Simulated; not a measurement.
Reactions of C₂H₄FNSi, SMILES `FC1C=N[SiH2]1`.

Program: an electronic-structure code. Geometries: PBE0-D4/def2-TZVP. ΔE: electronic, gas phase. CCSD(T)/CBS is the MP2 limit (def2-TZVPP, def2-QZVPP) plus CCSD(T) − MP2 in def2-TZVPP, frozen cores. This one scheme is used for every species, atoms too. Functionals use def2-TZVPP. No spin–orbit coupling; open shells (•) take unrestricted orbitals. Spin–orbit coupling would lower the free atoms: a little for C, F, Si. Each species was taken in one conformer, which may not be the lowest.

| reaction | ωB97X-V (kcal/mol) | B2PLYP (kcal/mol) | HF/CBS(def2) (kcal/mol) | B97M-V (kcal/mol) | CCSD(T)/CBS(def2) (kcal/mol) |
| --- | --- | --- | --- | --- | --- |
| `FC1C=N[SiH2]1` → `C[SiH](F)C#N` | -76.0 | -82.9 | -86.3 | -78.6 | -81.8 |
| `FC1C=N[SiH2]1` → `FC1=C[SiH2]N1` | -13.7 | -14.2 | -12.1 | -16.8 | -13.9 |
| `FC1C=N[SiH2]1` → `C[SiH]1N=C1F` | -5.5 | -7.1 | -2.5 | -9.6 | -5.7 |
| `FC1C=N[SiH2]1` + H₂ → `C1=N[SiH2]C1` + H–F | -27.9 | -29.5 | -30.7 | -28.7 | -31.3 |
| `FC1C=N[SiH2]1` → 2 C• + F• + 4 H• + N• + Si• | 822.6 | 807.8 | 563.6 | 818.2 | 815.3 |
| `FC1C=N[SiH2]1` → `N=C1[SiH2]C1F` | 34.7 | 32.9 | 41.0 | 29.9 | 34.4 |
| `FC1C=N[SiH2]1` → `N=C=C(F)[SiH3]` | 19.6 | 15.3 | 18.1 | 15.0 | 19.3 |

Largest T1 diagnostic: 0.015, for `N=C1[SiH2]C1F`.

Wall-clock times of runs on species here (2 to 9 atoms): CCSD(T)/def2-QZVPP single point (2 runs), 0.15 to 0.75 s each; PBE0-D4/def2-TZVP vibrational analysis (9 runs), 0.15 s to 3.3 min each. They ran on 2 threads of various AMD EPYC, Arm Neoverse and Intel Xeon processors (where recorded). Some hosts were shared, and the program was a development build.
